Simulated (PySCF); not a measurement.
Al(H)2(Cl)(HOMe) (CH6AlClO), SMILES CO.[AlH2][Cl] (of its parts, which are bonded in the computed structure), neutral, multiplicity 1.

Coordinates come from a PBE-D3(BJ)/def2-SVP optimisation. The structure was generated by enumeration; whether it is a known compound was not checked.

Calculation: PBE-D3(BJ)/def2-SVP (PySCF 2.14.0).

Frequencies are harmonic and unscaled.

Give all harmonic wavenumbers and intensities. (Estimate from the structure and the level; the computed values follow.)


```json
[
 {"mode": "1", "ν (cm⁻¹)": "70", "IR (km/mol)": "1.1", "moving atoms (share of kinetic energy)": "H 28 %, C 26 %, Cl 17 %, O 16 %, Al 13 %"},
 {"mode": "2", "ν (cm⁻¹)": "111", "IR (km/mol)": "11.0", "moving atoms (share of kinetic energy)": "H 75 %, O 12 %, C 10 %"},
 {"mode": "3", "ν (cm⁻¹)": "142", "IR (km/mol)": "3.6", "moving atoms (share of kinetic energy)": "H 33 %, Cl 23 %, C 18 %, O 18 %"},
 {"mode": "4", "ν (cm⁻¹)": "225", "IR (km/mol)": "2.8", "moving atoms (share of kinetic energy)": "H 41 %, O 32 %, Al 12 %"},
 {"mode": "5", "ν (cm⁻¹)": "359", "IR (km/mol)": "79.9", "moving atoms (share of kinetic energy)": "H 38 %, Al 30 %, O 24 %"},
 {"mode": "6", "ν (cm⁻¹)": "413", "IR (km/mol)": "34.1", "moving atoms (share of kinetic energy)": "H 56 %, O 25 %, Al 13 %"},
 {"mode": "7", "ν (cm⁻¹)": "480", "IR (km/mol)": "31.8", "moving atoms (share of kinetic energy)": "H 39 %, Al 30 %, Cl 28 %"},
 {"mode": "8", "ν (cm⁻¹)": "493", "IR (km/mol)": "17.8", "moving atoms (share of kinetic energy)": "H 62 %, Al 18 %, Cl 13 %"},
 {"mode": "9", "ν (cm⁻¹)": "513", "IR (km/mol)": "92.4", "moving atoms (share of kinetic energy)": "H 79 %, Al 15 %"},
 {"mode": "10", "ν (cm⁻¹)": "691", "IR (km/mol)": "347.5", "moving atoms (share of kinetic energy)": "H 89 %, Al 9 %"},
 {"mode": "11", "ν (cm⁻¹)": "764", "IR (km/mol)": "271.6", "moving atoms (share of kinetic energy)": "H 93 %"},
 {"mode": "12", "ν (cm⁻¹)": "1011", "IR (km/mol)": "50.9", "moving atoms (share of kinetic energy)": "C 48 %, O 39 %, H 14 %"},
 {"mode": "13", "ν (cm⁻¹)": "1058", "IR (km/mol)": "75.2", "moving atoms (share of kinetic energy)": "H 84 %"},
 {"mode": "14", "ν (cm⁻¹)": "1135", "IR (km/mol)": "0.7", "moving atoms (share of kinetic energy)": "H 78 %, C 17 %"},
 {"mode": "15", "ν (cm⁻¹)": "1300", "IR (km/mol)": "27.7", "moving atoms (share of kinetic energy)": "H 75 %, C 14 %, O 11 %"},
 {"mode": "16", "ν (cm⁻¹)": "1403", "IR (km/mol)": "1.1", "moving atoms (share of kinetic energy)": "H 91 %, C 8 %"},
 {"mode": "17", "ν (cm⁻¹)": "1424", "IR (km/mol)": "7.4", "moving atoms (share of kinetic energy)": "H 95 %"},
 {"mode": "18", "ν (cm⁻¹)": "1430", "IR (km/mol)": "7.3", "moving atoms (share of kinetic energy)": "H 97 %"},
 {"mode": "19", "ν (cm⁻¹)": "1854", "IR (km/mol)": "215.8", "moving atoms (share of kinetic energy)": "H 96 %"},
 {"mode": "20", "ν (cm⁻¹)": "1865", "IR (km/mol)": "194.0", "moving atoms (share of kinetic energy)": "H 97 %"},
 {"mode": "21", "ν (cm⁻¹)": "2977", "IR (km/mol)": "30.2", "moving atoms (share of kinetic energy)": "H 97 %"},
 {"mode": "22", "ν (cm⁻¹)": "3081", "IR (km/mol)": "10.6", "moving atoms (share of kinetic energy)": "H 90 %, C 10 %"},
 {"mode": "23", "ν (cm⁻¹)": "3112", "IR (km/mol)": "0.3", "moving atoms (share of kinetic energy)": "H 90 %, C 10 %"},
 {"mode": "24", "ν (cm⁻¹)": "3703", "IR (km/mol)": "95.5", "moving atoms (share of kinetic energy)": "H 94 %"}
]
```
